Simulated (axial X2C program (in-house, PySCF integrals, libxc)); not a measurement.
# CmSH⁺: the levels of the configuration f7 s1

Calculated with an in-house all-electron X2C program for linear molecules (integrals from PySCF): two-component X2C with atomic mean-field Coulomb and Gaunt terms, basis Cm dyall-v3z, S dyall-v3z, H dyall-v3z (cores contracted in-house). Orbitals come from Hartree–Fock averaged over the configuration Cm f7 s1; CI then distributes these electrons over the f, s shells of Cm.

Cm–S–H held linear, bonds 2.437 and 1.340 Å (the second held) (near the minimum of the configuration average).

Active spinors (ω > 0):

| shell | ω | ε (eV) | character |
| --- | --- | --- | --- |
| f | 5/2 | -11.42 | 100% Cm f |
| f | 3/2 | -11.35 | 100% Cm f |
| f | 1/2 | -11.30 | 98% Cm f |
| f | 7/2 | -10.20 | 100% Cm f |
| f | 5/2 | -10.15 | 100% Cm f |
| f | 3/2 | -10.09 | 99% Cm f |
| f | 1/2 | -10.08 | 98% Cm f |
| s | 1/2 | -8.29 | 73% Cm s, 15% Cm d, 8% Cm p |

Lowest levels of this model:

```csv
Ω,energy (cm⁻¹),g∥,configuration
0,0,0.00,100% f7 s1
1,1,3.94,100% f7 s1
2,4,7.88,100% f7 s1
3,9,11.81,100% f7 s1
4,13,15.75,100% f7 s1
3,5216,11.73,100% f7 s1
2,5234,7.82,100% f7 s1
1,5252,3.91,100% f7 s1
0,5258,0.00,100% f7 s1
```

g∥ is the magnitude of 2⟨Lz + ge Sz⟩ for the +Ω component.

This point took 2.8 s on 1 thread of Intel(R) Xeon(R) 6975P-C (Granite Rapids), with other jobs on the host.

Dynamic correlation is missing, so gaps between terms are too wide and other configurations may lie lower; the lowest level listed is that of this model, not necessarily the ground state. At most 4 roots were kept for each Ω > 0 (twice that for Ω = 0) within 2.2 eV of the lowest, so higher up levels can be missing between those listed; levels with Ω > 0 are doubly degenerate and listed once, Ω = 0 levels singly. The molecule was held linear; bending was not examined. Hydrosulfides and their kin are strongly bent in nature, so this linear model does not describe the real molecule.
